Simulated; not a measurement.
Results of a calculation; reference values are marked as such.
Mc I, configuration [Rn] 5f14 6d10 7s2 7p3 (a chosen configuration; the ground configuration is not known).

Code: a radial shooting solver on a logarithmic mesh with Libxc functionals. Model: scalar-relativistic Kohn-Sham, r2SCAN, spin-unpolarised, spherical densities, finite nucleus; meta-GGA in the generalised Kohn-Sham scheme; Fermi nuclear charge, rms radius 6.1 fm (estimated from 0.836 A^(1/3) + 0.57 fm).

Energy parts (eV):
| part | energy |
|---|---|
| total | -1372357.16 |
| kinetic | 1862588.74 |
| electron-nucleus | -3698526.28 |
| Hartree | 483106.60 |
| exchange-correlation | -19526.22 |

Orbitals (lengths in bohr, moments of r in powers of bohr; <r^-3> diverges for s and p1/2; r(90%) holds 90 % of the orbital's charge):
orbital  occ.  eigenvalue (eV)  r(90%)   <1/r>  <r^-3>
1s          2        -207056.6  0.0179   201.3       -
2s          2        -42785.18  0.0621   47.51       -
2p          6        -31480.20  0.0662   32.57  132500
3s          2        -11570.02   0.152   16.78       -
3p          6        -8560.648   0.170   12.77   35360
3d         10        -6833.333   0.162   11.41    2962
4s          2        -3365.584   0.312   7.300       -
4p          6        -2391.866   0.356   5.832   10410
4d         10        -1732.921   0.376   5.194   826.1
4f         14        -1136.109   0.368   4.817   193.3
5s          2        -902.1908   0.605   3.449       -
5p          6        -578.3159   0.707   2.789    2999
5d         10        -335.1948   0.808   2.392   213.8
6s          2        -178.8013    1.21   1.602       -
5f         14        -113.6898   0.980   1.973   38.19
6p          6         -87.8555    1.53   1.225   643.4
6d         10         -22.4536    2.17  0.8826   29.80
7s          2         -19.0848    2.98  0.6277       -
7p          3          -4.3034    4.92  0.3868   54.16

The highest occupied level is 7p at -4.303 eV. The density falls to 0.001 e/bohr^3 at r = 4.92 bohr.

Run on one thread of a shared host, so times are rough (Arm Neoverse V2): 0.17 s of CPU time, 0.17 s wall, 11 iterations on 2440 mesh points.
